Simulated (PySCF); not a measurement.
A mixed set of molecules.

All values: PBE0/def2-SVPD (PySCF) at GFN2-xTB geometries, gas phase, one conformer each. Core orbitals are frozen in the response; Δα² is half the sum of the squared differences of the principal polarisabilities.

(1) Rank by HOMO–LUMO gap, highest first.
A. `N[Si@@](O)([SiH3])P`
B. `c1(C=C)ccc(cc1)F`
C. `[H]/N=C/C(=C/C)[SiH2]Cl`
D. `O=C1C[C@@H](Cl)[C@H]1C(F)(F)F`

(2) Rank by dipole moment, highest first.
A. `[CH2:1]=[CH:2][c:3]1[cH:4][cH:5][c:6]([F:7])[cH:8][cH:9]1` with C1–C2–C3–C4 180°
B. `[H]/[N:5]=[CH:4]/[C:3](=[CH:2]/[CH3:1])[SiH2:6][Cl:7]` with C2–C3–C4–N5 179°, C2–C3–Si6–Cl7 104°
C. `[O:1]=[C:2]1[CH2:3][C@@H:4]([Cl:5])[C@H:6]1[C:7]([F:8])([F:9])[F:10]` with O1–C2–C3–C4 -167°, C2–C3–C4–Cl5 -130°, C3–C4–C6–C7 -104°, O1–C2–C6–C4 168°
D. `[F:1][C@@:2]12[CH:3]=[CH:4][C@H:5]3[CH:6]=[CH:7][C@@H:8]1[C@@H:9]23` with F1–C2–C3–C4 -153°, C3–C4–C5–C6 -91°, C4–C5–C6–C7 91°, C6–C7–C8–C9 7°

(3) Rank by mean static polarisability, lowest first.
A. `O=C1C[C@@H](Cl)[C@H]1C(F)(F)F`
B. `F[C@@]12C=C[C@H]3C=C[C@@H]1[C@H]32`
C. `C=Cc1ccc(F)cc1`
D. `[SiH2](C(=C\C)/C=N/[H])Cl`

Answers

(1) A (6.84 eV), D (6.33 eV), C (6.20 eV), B (5.45 eV).

(2) B (3.60 D), C (3.18 D), D (1.86 D), A (1.42 D).

(3) A (10.95 Å³), B (11.84 Å³), C (14.23 Å³), D (14.47 Å³).

All values together:

| SMILES | formula | μ (D) | HOMO (eV) | LUMO (eV) | α (Å³) | Δα (Å³) | electrons | α per electron (Å³) |
| --- | --- | --- | --- | --- | --- | --- | --- | --- |
| C=Cc1ccc(F)cc1 | C8H7F | 1.42 | -6.65 | -1.20 | 14.23 | 11.06 | 64 | 0.222 |
| F[C@@]12C=C[C@H]3C=C[C@@H]1[C@H]32 | C8H7F | 1.86 | -6.74 | -0.32 | 11.84 | 2.71 | 64 | 0.185 |
| [H]/N=C/C(=C/C)[SiH2]Cl | C4H8ClNSi | 3.60 | -7.61 | -1.40 | 14.47 | 6.42 | 70 | 0.207 |
| O=C1C[C@@H](Cl)[C@H]1C(F)(F)F | C5H4ClF3O | 3.18 | -8.15 | -1.82 | 10.95 | 3.32 | 86 | 0.127 |
| N[Si@@](O)([SiH3])P | H8NOPSi2 | 1.43 | -7.04 | -0.19 | 14.54 | 4.59 | 66 | 0.220 |

Conformers: `[CH2:1]=[CH:2][c:3]1[cH:4][cH:5][c:6]([F:7])[cH:8][cH:9]1` with C1–C2–C3–C4 180°; `[F:1][C@@:2]12[CH:3]=[CH:4][C@H:5]3[CH:6]=[CH:7][C@@H:8]1[C@@H:9]23` with F1–C2–C3–C4 -153°, C3–C4–C5–C6 -91°, C4–C5–C6–C7 91°, C6–C7–C8–C9 7°; `[H]/[N:5]=[CH:4]/[C:3](=[CH:2]/[CH3:1])[SiH2:6][Cl:7]` with C2–C3–C4–N5 179°, C2–C3–Si6–Cl7 104°; `[O:1]=[C:2]1[CH2:3][C@@H:4]([Cl:5])[C@H:6]1[C:7]([F:8])([F:9])[F:10]` with O1–C2–C3–C4 -167°, C2–C3–C4–Cl5 -130°, C3–C4–C6–C7 -104°, O1–C2–C6–C4 168°; `[NH2:1][Si@@:2]([OH:3])([SiH3:4])[PH2:5]` with H–N1–Si2–O3 -60° and 162°, N1–Si2–O3–H -55°, N1–Si2–P5–H -172° and -80°.

Timing: 5 timed runs behind this (TDDFT PBE0/def2-SVPD; inputs of 13 to 16 atoms) needed 20 s to 2 min of wall time each (median 59 s), on one thread of various AMD EPYC and Arm Neoverse processors (where recorded). Some hosts were shared with other jobs.
